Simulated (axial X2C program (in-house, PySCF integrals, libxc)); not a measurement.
## Photoelectron levels of LvCl⁻ by EOM-IP-CCSD

Calculated with an in-house all-electron X2C program for linear molecules (integrals from PySCF): two-component X2C with atomic mean-field Coulomb and Gaunt terms, Gaussian nuclei, basis Lv dyall-acv3z, Cl dyall-av3z with contracted cores.

R = 3.186 Å (1.090 times 2.923 Å, the PBE0 minimum at charge -1 for the lowest determinant).

Vertical detachment energies of LvCl⁻ to the states of LvCl:

```
Ω of LvCl  vertical detachment energy (eV)  above lowest (cm⁻¹)        ionised spinor  one-hole weight
      3/2                            1.985                    0             94% Lv pπ             0.95
      1/2                            4.692                21828  83% Cl pπ, 13% Cl pσ             0.91
      3/2                            4.723                22081             96% Cl pπ             0.92
      1/2                            4.931                23755  76% Cl pσ, 16% Cl pπ             0.85
```

This point took 16 s on 1 thread of Intel(R) Xeon(R) Processor @ 2.30GHz (shared host).

Reference electrons by ω block (each with its −ω partner): 1/2: 37, 3/2: 20, 5/2: 8, 7/2: 2. 14 electrons of LvCl⁻ correlated (inner shells frozen), 94 natural virtual spinors (a truncated set); levels can be off by some tenths of an eV. Roots sought by Ω: (1/2: 4, 3/2: 3, 5/2: 1); rows need 60 % one-particle weight and stop where some Ω has no more roots. Missing are any skipped roots, higher Ω and states of a further excitation; these come out far too high here and may in truth be low or lowest. T1 of the reference 0.009 (Lee–Taylor). Number of frozen shells: Lv 6 s, 5 p, 4 d, 2 f; Cl 2 s, 1 p.
